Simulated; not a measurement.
CH3Cl2Sb, SMILES [CH3][Sb]([Cl])[Cl].

Geometry: B3LYP-D3(BJ)/def2-SVP. A frequency run showed that this geometry is not a minimum. The structure was generated by enumeration; whether it is a known compound was not checked. The def2 effective core potentials stand for the cores of Sb; spin–orbit coupling is left out.

Two levels are set side by side: PBE/def2-SVPD and CAM-B3LYP/def2-SVPD. Energy differences of separate SCF runs at the same geometry; the states with an electron removed or added have multiplicity 2 and 2. Differences are taken from unrounded values.

```json
[
 {"quantity": "vertical ionisation energy (eV)", "CAM-B3LYP": "9.89", "PBE": "9.43", "PBE minus CAM-B3LYP": "-0.46"},
 {"quantity": "vertical electron affinity (eV)", "CAM-B3LYP": "0.35", "PBE": "0.32", "PBE minus CAM-B3LYP": "-0.04"},
 {"quantity": "vertical singlet–triplet gap (eV)", "CAM-B3LYP": "4.05", "PBE": "3.75", "PBE minus CAM-B3LYP": "-0.29"}
]
```
